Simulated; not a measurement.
A nudged elastic band was laid between two geometries of CH7NOSi (11 atoms, charge 0, multiplicity 1).

Computed with an electronic-structure code, RKS PBE0-D4/6-31G*.

```yaml
movable_images: 5
climbing_image: yes
spring: 5.0 eV/Å²
optimiser: quadratic models (default)
start_path: through a guess of the saddle point
force_threshold: 0.05 eV/Å
iteration_limit: 60
end_points: relaxed
```

Image 0:

```xyz
11
Properties=species:S:1:pos:R:3
Si 0.137 -0.008 0.154
N 0.771 0.161 1.742
H 0.292 0.693 2.455
H 1.387 -0.532 2.142
H 1.214 -0.698 -0.614
H -0.207 1.331 -0.375
O -1.282 -0.858 -0.012
C -1.345 -2.229 0.302
H -1.156 -2.412 1.370
H -2.350 -2.591 0.065
H -0.620 -2.815 -0.282
```

Image 6:

```xyz
11
Properties=species:S:1:pos:R:3
Si 0.042 0.153 -0.548
N 0.992 -0.058 1.333
H 0.435 -0.584 2.005
H 1.195 0.857 1.734
H 1.877 -0.546 1.207
H -1.172 0.669 0.269
O -0.396 -1.486 -0.615
C -1.337 -2.102 0.217
H -0.860 -2.547 1.108
H -2.108 -1.396 0.562
H -1.829 -2.918 -0.325
```

Problem. What changes between the two ends?

Solution. Bonds broken: Si1–H5. Bonds formed: N2–H5.

Problem. What energy profile does the band end with?

Solution. It converged. The highest image is number 4 of 0 to 6, 3.18 eV above the first end and 1.63 eV above the last; the last end lies 1.55 eV above the first. The profile has 2 maxima (images 2, 4) with wells between them (image 3): this band takes more than one step, which may be the mechanism or a detour left from its start path. Neighbouring images differ by up to 3.2 eV, so the band resolves the path poorly. A vibrational analysis at the climbing image gives one clearly imaginary mode, 1546i cm⁻¹: a first-order saddle point. The orbitals stay closed-shell, which can raise the energy where a bond breaks towards radicals; this wasn't checked here.

```tsv
image	path coordinate (Å)	energy (eV)	Si1–H5 (Å)	N2–H5 (Å)
0	0.00	0.00	1.49	2.55
1	2.65	0.03	1.48	2.63
2	5.30	0.18	1.50	2.66
3	7.95	0.02	1.48	2.61
4	10.60	3.18	1.64	1.38
5	13.41	1.56	2.62	1.02
6	16.22	1.55	2.63	1.02
```

Problem. What is the geometry of the highest image?

Solution. 
```xyz
11
Properties=species:S:1:pos:R:3:forces:R:3
Si 0.169 -0.053 -0.146 0.00 0.00 0.00
N 1.186 -0.292 1.437 0.00 0.00 0.00
H 1.884 -1.030 1.433 0.00 0.00 0.00
H 0.921 -0.041 2.391 0.00 0.00 0.00
H 1.641 0.451 0.367 0.00 0.00 0.00
H -0.873 0.842 0.479 0.00 0.00 0.00
O -0.616 -1.462 -0.572 0.00 0.00 0.00
C -1.655 -1.980 0.231 0.00 0.00 0.00
H -2.403 -1.212 0.474 0.00 0.00 0.00
H -2.149 -2.787 -0.320 0.00 0.00 0.00
H -1.265 -2.392 1.172 0.00 0.00 0.00
```

Time of the run: 7.7 min on 1 thread of Arm Neoverse V1, with other jobs on the host, peak memory 0.15 GiB.
